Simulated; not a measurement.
Reactions of CH6OSSi (`OCS[SiH3]`).

Gas-phase electronic energies from the program, PBE0-D4/def2-TZVP geometries. CCSD(T)/CBS is the MP2 limit (def2-TZVPP, def2-QZVPP) plus CCSD(T) − MP2 in def2-TZVPP, frozen cores. This one scheme is used for every species. Functionals use def2-TZVPP. For Ge, Se outer-core shells are correlated without core-valence functions, which leaves a few kJ/mol of doubt a bond. Scalar relativity is left out up to krypton. One conformer a species, not always the lowest.

```tsv
reaction	ωB97X-V (kJ/mol)	r2SCAN-D4 (kJ/mol)	B2PLYP (kJ/mol)	HF/CBS(def2) (kJ/mol)	CCSD(T)/CBS(def2) (kJ/mol)
`OCS[SiH3]` + CH₃SH → `CSCO` + `[SiH3]S`	-19	-18	-19	-20	-18
`OCS[SiH3]` + `[OH][AlH][SiH3]` → `[SiH3][O][AlH][SiH3]` + `OCS`	-47	-39	-51	-77	-46
`OCS[SiH3]` + NH₃ → `NCS[SiH3]` + H₂O	-2	1	-3	-4	-8
`OCS[SiH3]` + `CBCl` → `CB([SiH3])Cl` + `OCS`	79	83	82	85	81
`OCS[SiH3]` + `NB(O)O` → `NB(O)O[SiH3]` + `OCS`	-30	-23	-33	-54	-29
`OCS[SiH3]` + `OC(O)=[Se]` → `OC(=[Se])O[SiH3]` + `OCS`	-21	-13	-23	-34	-24
`OCS[SiH3]` + `BN` → `BNCO` + `[SiH3]S`	-8	-2	-7	-18	-5
`OCS[SiH3]` + `N=C=O` → `O=C=N[SiH3]` + `OCS`	-26	-17	-31	-54	-25
`OCS[SiH3]` + H₂ → `CS[SiH3]` + H₂O	-100	-96	-105	-118	-108
`OCS[SiH3]` + `[OH][GeH]` → `[SiH3][O][GeH]` + `OCS`	-31	-21	-35	-59	-30
```

Largest T1 diagnostic: 0.018, for `N=C=O`.

Wall-clock times of runs on species here (2 to 11 atoms): PBE0-D4/def2-TZVPP single point (24 runs), 0.05 to 6.5 s each; PBE0-D4/def2-TZVP vibrational analysis (22 runs), 0.15 s to 7.9 min each. They ran on 2 to 4 threads of various AMD EPYC, Arm Neoverse and Intel Xeon processors (where recorded). Some hosts were shared, and the program was a development build.
